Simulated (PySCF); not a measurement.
Molecule: `CN(C)[SiH3]`, C2H9NSi.

Structure with atom numbers: `[CH3:1][N:2]([CH3:3])[SiH3:4]`; H(Xn) means a hydrogen on atom n.

Spin–spin couplings on one PBE0-D3(BJ)/def2-SVP geometry, PySCF 2.14.0 with density-fitted response routines, gas phase, non-relativistic, equivalent pairs averaged (spin–dipole term only in couplings to heteroatoms); isotopes $^{29}$Si, $^{1}$H, $^{13}$C, $^{15}$N; basis pcJ-1.

How do the couplings (Hz) change with the functional? Times are CPU seconds on shared hosts with different chips, so compare them loosely.

## Answers


```tsv
functional	functions	$^{1}J$(Si4,H(Si4))	$^{1}J$(C1,H(C1))	$^{1}J$(N2,Si4)	$^{1}J$(C1,N2)	$^{2}J$(H(C1),H(C1))	$^{2}J$(H(Si4),H(Si4))	$^{2}J$(N2,H(Si4))	core-s
HF	202	-252.4	169.1	39.4	-23.5	-26.9	7.4	-6.3	19
LDA	202	-178.0	105.2	11.4	-3.8	-8.0	7.5	-3.9	23
PBE	202	-197.3	126.8	14.3	-6.5	-11.2	8.2	-4.6	32
KT2	202	-224.7	133.7	13.2	-2.8	-15.6	10.4	-4.9	34
B3LYP	202	-220.4	139.2	18.8	-9.6	-12.7	11.8	-5.6	34
PBE0	202	-204.6	131.3	19.2	-9.4	-13.3	7.9	-4.9	41
B97-2	202	-215.8	125.8	24.4	-9.5	-11.4	9.0	-4.6	37
BHandHLYP	202	-232.0	150.0	24.8	-14.1	-15.8	12.5	-6.3	38
CAM-B3LYP	202	-216.2	136.6	20.6	-10.5	-13.1	12.2	-5.7	54
```

Hardware used for the timed runs behind this: one thread of Arm Neoverse V1 or Intel Xeon Platinum 8259CL. The machines were shared with other jobs.
